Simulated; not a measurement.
PBE against PBE0 for [W(O)2F]+, multiplicity 1. Each level is taken at its own relaxed geometries (where no basis is named, def2-TZVP with def2 ECPs; DFT functionals carry a dispersion term only where D3 is named).

The structure compared is the lowest at PBE0 among those that both levels reach and that pass the checks made (modes over 15 cm⁻¹, clear bonding, no singlet with degenerate open orbitals and, where defined, T1 under 0.022 for singlets or 0.03 for open shells and <S²> within 0.1 of the pure value). Its geometry at PBE0:

```xyz
4

W      0.2182     0.3242     0.3334
O      1.3206    -0.7296    -0.3389
O     -0.8923    -0.6817     1.0630
F     -0.6465     1.0871    -1.0575
```
Charge +1, spin multiplicity 1.

```tsv
quantity	PBE	PBE0	PBE − PBE0
mean F–W bond (Å)	1.823	1.807	+0.016
mean O–W bond (Å)	1.690	1.667	+0.024
highest mode (cm⁻¹)	1050	1123	-73
harmonic zero-point energy (kcal/mol)	5.29	5.56	-0.27
```

From some starts the two end differently, for example:
- positions of W1 and O3 exchanged: PBE gives same bonds (Cs minimum); PBE0 gives formed O–O (bonds: 1 F–W, 1 O–O, 2 O–W) (Cs minimum, +113.3 kcal/mol above the structure compared). PBE0 reaches the first structure from another start.

The ab initio and DFT runs are restricted. Only some starts were tried; other isomers or loose complexes may lie lower. Modes are matched by rank, not by symmetry. 

PBE0 is itself an approximate functional, so these are differences between two approximations. Differences are taken before rounding.
Like structures have the same bonds, angles within 12° and torsions within 30°; open shells and d-metal species must also agree within 0.045 Å and 12 % in the top mode, and such a diatomic may not be both longer by over 0.015 Å and stiffer by over 3 % at one level, to screen out the grossest mismatches of electronic state.
Spin–orbit coupling is left out, which matters for heavy atoms.
Bonds are judged by distance (1.2 times the sum of covalent radii, 1.32 for bridging hydrogen, 1.5 where pieces are held stiffly; atoms across a flat four-ring of two O, N, S or halogen bridges, and doubly bridged s-block atoms, are not joined).
